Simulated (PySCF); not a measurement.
PySCF input file for C3H6Cl, SMILES C[C](C)Cl, multiplicity 2, M06-2X/def2-TZVP. Coordinates come from a PBE0-D3(BJ)/def2-SVP optimisation. The isomer is the one that the SMILES or the coordinates give; other isomers of the formula were not compared.

```python
import numpy as np
from pyscf import gto, scf, dft, lo
from pyscf.data import radii
from pyscf.prop.polarizability import uks as pol

mol = gto.M(
    atom='''
    C    -1.06590730    0.02494400   -1.30599173
    C    -0.39149415   -0.17536109   -0.00000000
    C    -1.06590729    0.02494400    1.30599174
    Cl    1.33158466    0.01517758   -0.00000000
    H    -1.11026949    1.09599233   -1.58996027
    H    -2.10120066   -0.34708067   -1.26255525
    H    -0.53707325   -0.50150180   -2.11478555
    H    -0.53707325   -0.50150181    2.11478555
    H    -1.11026948    1.09599233    1.58996027
    H    -2.10120066   -0.34708066    1.26255525
    ''',
    basis='def2-TZVP',
    charge=0,
    spin=1,
    max_memory=1600,
    verbose=4,
)
mf = dft.UKS(mol, xc='m06-2x').density_fit(auxbasis='def2-universal-jkfit')
mf.grids.level = 4
mf.conv_tol = 1e-10
mf.max_cycle = 100
mf.kernel()
fine, coarse = mf.grids, dft.Grids(mol).set(level=1).build(with_non0tab=True)
for _ in range(3):  # follow internal instabilities
    mf.grids = coarse
    mo, _, stable, _ = mf.stability(return_status=True, nroots=4)
    mf.grids = fine
    if stable:
        break
    mf.kernel(mf.make_rdm1(mo, mf.mo_occ))
mf.analyze()

# [left out here: the lines that compute and print the populations, bond orders and multipoles]
```

Program output:

```
PySCF version 2.14.0

[INPUT] verbose = 4
[INPUT] num. atoms = 10
[INPUT] num. electrons = 41
[INPUT] charge = 0
[INPUT] spin (= nelec alpha-beta = 2S) = 1
[INPUT] symmetry False subgroup None
[INPUT] Mole.unit = angstrom
[INPUT] Symbol           X                Y                Z      unit          X                Y                Z       unit  Magmom
[INPUT]  1 C     -1.065907300000   0.024944000000  -1.305991730000 AA   -2.014272871175   0.047137328451  -2.467966690647 Bohr   0.0
[INPUT]  2 C     -0.391494150000  -0.175361090000   0.000000000000 AA   -0.739816722869  -0.331384433005   0.000000000000 Bohr   0.0
[INPUT]  3 C     -1.065907290000   0.024944000000   1.305991740000 AA   -2.014272852277   0.047137328451   2.467966709544 Bohr   0.0
[INPUT]  4 Cl     1.331584660000   0.015177580000   0.000000000000 AA    2.516330319072   0.028681469434   0.000000000000 Bohr   0.0
[INPUT]  5 H     -1.110269490000   1.095992330000  -1.589960270000 AA   -2.098105260561   2.071125338324  -3.004589459240 Bohr   0.0
[INPUT]  6 H     -2.101200660000  -0.347080670000  -1.262555250000 AA   -3.970693780155  -0.655887409431  -2.385883639632 Bohr   0.0
[INPUT]  7 H     -0.537073250000  -0.501501800000  -2.114785550000 AA   -1.014921351330  -0.947701052976  -3.996365501688 Bohr   0.0
[INPUT]  8 H     -0.537073250000  -0.501501810000   2.114785550000 AA   -1.014921351330  -0.947701071874   3.996365501688 Bohr   0.0
[INPUT]  9 H     -1.110269480000   1.095992330000   1.589960270000 AA   -2.098105241663   2.071125338324   3.004589459240 Bohr   0.0
[INPUT] 10 H     -2.101200660000  -0.347080660000   1.262555250000 AA   -3.970693780155  -0.655887390533   2.385883639632 Bohr   0.0

nuclear repulsion = 156.040279755183
number of shells = 70
number of NR pGTOs = 249
number of NR cGTOs = 166
basis = def2-TZVP
ecp = {}


[settings echo left out]
init E= -578.408810579988
  alpha nocc = 21  HOMO = -0.133144890741953  LUMO = 0.0183650939499012
[...]
spin_pop of  3 Cl 4f-2     -0.00000
spin_pop of  3 Cl 4f-1      0.00001
spin_pop of  3 Cl 4f+0      0.00000
spin_pop of  3 Cl 4f+1      0.00000
spin_pop of  3 Cl 4f+2     -0.00001
spin_pop of  3 Cl 4f+3     -0.00001
spin_pop of  4 H 1s        0.05510
spin_pop of  4 H 2s        0.00092
spin_pop of  4 H 3s        0.00023
spin_pop of  4 H 2px       0.00002
spin_pop of  4 H 2py       0.00013
spin_pop of  4 H 2pz       0.00002
spin_pop of  5 H 1s        0.00491
spin_pop of  5 H 2s        0.00006
spin_pop of  5 H 3s        0.00002
spin_pop of  5 H 2px       0.00001
spin_pop of  5 H 2py       0.00000
spin_pop of  5 H 2pz       0.00001
spin_pop of  6 H 1s        0.01353
spin_pop of  6 H 2s        0.00012
spin_pop of  6 H 3s        0.00007
spin_pop of  6 H 2px       0.00005
spin_pop of  6 H 2py       0.00000
spin_pop of  6 H 2pz      -0.00000
spin_pop of  7 H 1s        0.01353
spin_pop of  7 H 2s        0.00012
spin_pop of  7 H 3s        0.00007
spin_pop of  7 H 2px       0.00005
spin_pop of  7 H 2py       0.00000
spin_pop of  7 H 2pz      -0.00000
spin_pop of  8 H 1s        0.05510
spin_pop of  8 H 2s        0.00092
spin_pop of  8 H 3s        0.00023
spin_pop of  8 H 2px       0.00002
spin_pop of  8 H 2py       0.00013
spin_pop of  8 H 2pz       0.00002
spin_pop of  9 H 1s        0.00491
spin_pop of  9 H 2s        0.00006
spin_pop of  9 H 3s        0.00002
spin_pop of  9 H 2px       0.00001
spin_pop of  9 H 2py       0.00000
spin_pop of  9 H 2pz       0.00001
 ** Mulliken Spin Density (per atom)  **
spin density of  0 C =     -0.04339
spin density of  1 C =      0.88874
spin density of  2 C =     -0.04339
spin density of  3 Cl =      0.04764
spin density of  4 H =      0.05641
spin density of  5 H =      0.00502
spin density of  6 H =      0.01377
spin density of  7 H =      0.01377
spin density of  8 H =      0.05641
spin density of  9 H =      0.00502
 ** Mulliken pop alpha/beta on meta-lowdin orthogonal AOs **
 ** Mulliken pop       alpha | beta **
pop of  0 C 1s        0.99997 | 0.99997
pop of  0 C 2s        0.50793 | 0.51395
pop of  0 C 3s        0.00119 | 0.00108
pop of  0 C 4s        0.00064 | 0.00048
pop of  0 C 5s        0.00003 | 0.00001
pop of  0 C 2px       0.55167 | 0.55775
pop of  0 C 2py       0.55597 | 0.57092
pop of  0 C 2pz       0.51840 | 0.53687
pop of  0 C 3px       0.00153 | 0.00145
pop of  0 C 3py       0.00115 | 0.00062
pop of  0 C 3pz       0.00156 | 0.00148
pop of  0 C 4px       0.00017 | 0.00015
pop of  0 C 4py       0.00014 | 0.00006
pop of  0 C 4pz       0.00026 | 0.00021
pop of  0 C 3dxy      0.00050 | 0.00033
pop of  0 C 3dyz      0.00096 | 0.00020
pop of  0 C 3dz^2     0.00056 | 0.00057
pop of  0 C 3dxz      0.00054 | 0.00057
pop of  0 C 3dx2-y2    0.00065 | 0.00061
pop of  0 C 4dxy      0.00003 | 0.00004
pop of  0 C 4dyz      0.00007 | 0.00008
pop of  0 C 4dz^2     0.00012 | 0.00012
pop of  0 C 4dxz      0.00008 | 0.00008
pop of  0 C 4dx2-y2    0.00010 | 0.00010
pop of  0 C 4f-3      0.00032 | 0.00029
pop of  0 C 4f-2      0.00007 | 0.00005
pop of  0 C 4f-1      0.00012 | 0.00011
pop of  0 C 4f+0      0.00008 | 0.00008
pop of  0 C 4f+1      0.00032 | 0.00033
pop of  0 C 4f+2      0.00010 | 0.00008
pop of  0 C 4f+3      0.00004 | 0.00003
pop of  1 C 1s        0.99998 | 0.99997
pop of  1 C 2s        0.55008 | 0.48764
pop of  1 C 3s        0.00268 | 0.00170
pop of  1 C 4s        0.00027 | 0.00025
pop of  1 C 5s        0.00002 | 0.00003
pop of  1 C 2px       0.43770 | 0.40565
pop of  1 C 2py       0.90706 | 0.14405
pop of  1 C 2pz       0.52453 | 0.50065
pop of  1 C 3px       0.00205 | 0.00187
pop of  1 C 3py       0.00745 | 0.00063
pop of  1 C 3pz       0.00139 | 0.00135
pop of  1 C 4px       0.00049 | 0.00043
pop of  1 C 4py       0.00009 | 0.00003
pop of  1 C 4pz       0.00010 | 0.00010
pop of  1 C 3dxy      0.00097 | 0.00131
pop of  1 C 3dyz      0.00029 | 0.00035
pop of  1 C 3dz^2     0.00064 | 0.00082
pop of  1 C 3dxz      0.00074 | 0.00077
pop of  1 C 3dx2-y2    0.00150 | 0.00186
pop of  1 C 4dxy      0.00006 | 0.00005
pop of  1 C 4dyz      0.00007 | 0.00005
pop of  1 C 4dz^2     0.00015 | 0.00015
pop of  1 C 4dxz      0.00011 | 0.00013
pop of  1 C 4dx2-y2    0.00009 | 0.00004
pop of  1 C 4f-3      0.00029 | 0.00018
pop of  1 C 4f-2      0.00002 | 0.00002
pop of  1 C 4f-1      0.00007 | 0.00003
pop of  1 C 4f+0      0.00007 | 0.00008
pop of  1 C 4f+1      0.00034 | 0.00037
pop of  1 C 4f+2      0.00019 | 0.00021
pop of  1 C 4f+3      0.00036 | 0.00032
pop of  2 C 1s        0.99997 | 0.99997
pop of  2 C 2s        0.50793 | 0.51395
pop of  2 C 3s        0.00119 | 0.00108
pop of  2 C 4s        0.00064 | 0.00048
pop of  2 C 5s        0.00003 | 0.00001
pop of  2 C 2px       0.55167 | 0.55775
pop of  2 C 2py       0.55597 | 0.57092
pop of  2 C 2pz       0.51840 | 0.53687
pop of  2 C 3px       0.00153 | 0.00145
pop of  2 C 3py       0.00115 | 0.00062
pop of  2 C 3pz       0.00156 | 0.00148
pop of  2 C 4px       0.00017 | 0.00015
pop of  2 C 4py       0.00014 | 0.00006
pop of  2 C 4pz       0.00026 | 0.00021
pop of  2 C 3dxy      0.00050 | 0.00033
pop of  2 C 3dyz      0.00096 | 0.00020
pop of  2 C 3dz^2     0.00056 | 0.00057
pop of  2 C 3dxz      0.00054 | 0.00057
pop of  2 C 3dx2-y2    0.00065 | 0.00061
pop of  2 C 4dxy      0.00003 | 0.00004
pop of  2 C 4dyz      0.00007 | 0.00008
pop of  2 C 4dz^2     0.00012 | 0.00012
pop of  2 C 4dxz      0.00008 | 0.00008
pop of  2 C 4dx2-y2    0.00010 | 0.00010
pop of  2 C 4f-3      0.00032 | 0.00029
pop of  2 C 4f-2      0.00007 | 0.00005
pop of  2 C 4f-1      0.00012 | 0.00011
pop of  2 C 4f+0      0.00008 | 0.00008
pop of  2 C 4f+1      0.00032 | 0.00033
pop of  2 C 4f+2      0.00010 | 0.00008
pop of  2 C 4f+3      0.00004 | 0.00003
pop of  3 Cl 1s        0.99999 | 0.99999
pop of  3 Cl 2s        0.99987 | 0.99987
pop of  3 Cl 3s        0.92964 | 0.92908
pop of  3 Cl 4s        0.00153 | 0.00134
pop of  3 Cl 5s        0.00011 | 0.00011
pop of  3 Cl 2px       0.99998 | 0.99998
pop of  3 Cl 2py       0.99999 | 0.99999
pop of  3 Cl 2pz       0.99999 | 0.99999
pop of  3 Cl 3px       0.63078 | 0.66592
pop of  3 Cl 3py       0.99151 | 0.91540
pop of  3 Cl 3pz       0.98744 | 0.98734
pop of  3 Cl 4px       0.00208 | 0.00203
pop of  3 Cl 4py       0.00150 | 0.00024
pop of  3 Cl 4pz       0.00131 | 0.00127
pop of  3 Cl 5px       0.00016 | 0.00013
pop of  3 Cl 5py       0.00008 | 0.00001
pop of  3 Cl 5pz       0.00004 | 0.00004
pop of  3 Cl 6px       0.00003 | 0.00004
pop of  3 Cl 6py       0.00004 | 0.00001
pop of  3 Cl 6pz       0.00006 | 0.00006
pop of  3 Cl 3dxy      0.00606 | 0.00202
pop of  3 Cl 3dyz      0.00003 | 0.00003
pop of  3 Cl 3dz^2     0.00132 | 0.00137
pop of  3 Cl 3dxz      0.00085 | 0.00091
pop of  3 Cl 3dx2-y2    0.00395 | 0.00354
pop of  3 Cl 4dxy      0.00003 | 0.00003
pop of  3 Cl 4dyz      0.00000 | 0.00000
pop of  3 Cl 4dz^2     0.00003 | 0.00002
pop of  3 Cl 4dxz      0.00015 | 0.00014
pop of  3 Cl 4dx2-y2    0.00003 | 0.00003
pop of  3 Cl 4f-3      0.00015 | 0.00015
pop of  3 Cl 4f-2      0.00001 | 0.00001
pop of  3 Cl 4f-1      0.00002 | 0.00001
pop of  3 Cl 4f+0      0.00005 | 0.00004
pop of  3 Cl 4f+1      0.00012 | 0.00011
pop of  3 Cl 4f+2      0.00007 | 0.00007
pop of  3 Cl 4f+3      0.00019 | 0.00020
pop of  4 H 1s        0.46569 | 0.41058
pop of  4 H 2s        0.00269 | 0.00178
pop of  4 H 3s        0.00140 | 0.00117
pop of  4 H 2px       0.00003 | 0.00001
pop of  4 H 2py       0.00040 | 0.00028
pop of  4 H 2pz       0.00008 | 0.00006
pop of  5 H 1s        0.43860 | 0.43369
pop of  5 H 2s        0.00189 | 0.00183
pop of  5 H 3s        0.00119 | 0.00117
pop of  5 H 2px       0.00033 | 0.00032
pop of  5 H 2py       0.00005 | 0.00005
pop of  5 H 2pz       0.00002 | 0.00001
pop of  6 H 1s        0.43892 | 0.42539
pop of  6 H 2s        0.00220 | 0.00207
pop of  6 H 3s        0.00131 | 0.00125
pop of  6 H 2px       0.00013 | 0.00007
pop of  6 H 2py       0.00008 | 0.00008
pop of  6 H 2pz       0.00021 | 0.00021
pop of  7 H 1s        0.43892 | 0.42539
pop of  7 H 2s        0.00220 | 0.00207
pop of  7 H 3s        0.00131 | 0.00125
pop of  7 H 2px       0.00013 | 0.00007
pop of  7 H 2py       0.00008 | 0.00008
pop of  7 H 2pz       0.00021 | 0.00021
pop of  8 H 1s        0.46569 | 0.41058
pop of  8 H 2s        0.00269 | 0.00178
pop of  8 H 3s        0.00140 | 0.00117
pop of  8 H 2px       0.00003 | 0.00001
pop of  8 H 2py       0.00040 | 0.00028
pop of  8 H 2pz       0.00008 | 0.00006
pop of  9 H 1s        0.43860 | 0.43369
pop of  9 H 2s        0.00189 | 0.00183
pop of  9 H 3s        0.00119 | 0.00117
pop of  9 H 2px       0.00033 | 0.00032
pop of  9 H 2py       0.00005 | 0.00005
pop of  9 H 2pz       0.00002 | 0.00001
In total            21.00000 | 20.00000
 [note: PySCF takes these on meta-Lowdin orbitals]
 ** Mulliken atomic charges   ( Nelec_alpha | Nelec_beta ) **
charge of  0C =     -0.33394  (     3.14527      3.18866 )
charge of  1C =      0.00907  (     3.43983      2.55110 )
charge of  2C =     -0.33394  (     3.14527      3.18866 )
charge of  3Cl =     -0.07075  (     8.55920      8.51155 )
charge of  4H =      0.11583  (     0.47029      0.41388 )
charge of  5H =      0.12085  (     0.44208      0.43707 )
charge of  6H =      0.12810  (     0.44284      0.42906 )
charge of  7H =      0.12810  (     0.44284      0.42906 )
charge of  8H =      0.11583  (     0.47029      0.41388 )
charge of  9H =      0.12085  (     0.44208      0.43707 )
Dipole moment(X, Y, Z, Debye): -1.74872,  0.19107, -0.00000
Mulliken charges [-0.4116  0.0361 -0.4116 -0.1058  0.15    0.14    0.1565  0.1565  0.15
  0.14  ] spin [-0.0664  0.9032 -0.0664  0.0532  0.063   0.0081  0.0172  0.0172  0.063
  0.0081]
lowdin charges [-0.3322 -0.4988 -0.3322  0.3655  0.1325  0.1331  0.1332  0.1332  0.1325
  0.1331] spin [0.0569 0.6858 0.0569 0.0964 0.0379 0.0038 0.0102 0.0102 0.0379 0.0038]
meta_lowdin charges [-0.3339  0.0091 -0.3339 -0.0708  0.1158  0.1208  0.1281  0.1281  0.1158
  0.1208] spin [-0.0434  0.8887 -0.0434  0.0476  0.0564  0.005   0.0138  0.0138  0.0564
  0.005 ]
bond order C1-C2: Mayer 0.990, Wiberg (Lowdin) 1.409
bond order C1-C3: Mayer -0.026, Wiberg (Lowdin) 0.151
bond order C2-C3: Mayer 0.990, Wiberg (Lowdin) 1.409
bond order C1-Cl4: Mayer -0.004, Wiberg (Lowdin) 0.151
bond order C2-Cl4: Mayer 1.161, Wiberg (Lowdin) 1.747
bond order C3-Cl4: Mayer -0.004, Wiberg (Lowdin) 0.151
bond order C1-H5: Mayer 0.942, Wiberg (Lowdin) 0.884
bond order C1-H6: Mayer 0.963, Wiberg (Lowdin) 0.885
bond order C1-H7: Mayer 0.965, Wiberg (Lowdin) 0.891
bond order C3-H8: Mayer 0.965, Wiberg (Lowdin) 0.891
bond order C3-H9: Mayer 0.942, Wiberg (Lowdin) 0.884
bond order C3-H10: Mayer 0.963, Wiberg (Lowdin) 0.885
dipole / D [-1.7487  0.1911 -0.    ] traceless quadrupole (Buckingham) / D A [[-0.0431  0.0372  0.    ]
 [ 0.0372 -1.383  -0.    ]
 [ 0.     -0.      1.4261]]
ESP charges [-0.6031  0.2792 -0.6031 -0.1473  0.1864  0.186   0.1649  0.1649  0.1864
  0.186 ]
Isotropic polarizability 49.1143469937
Polarizability anisotropy 15.6858842567
```

The calculation finished and met its thresholds.

Cost: about 11 core-minutes (a rough figure).
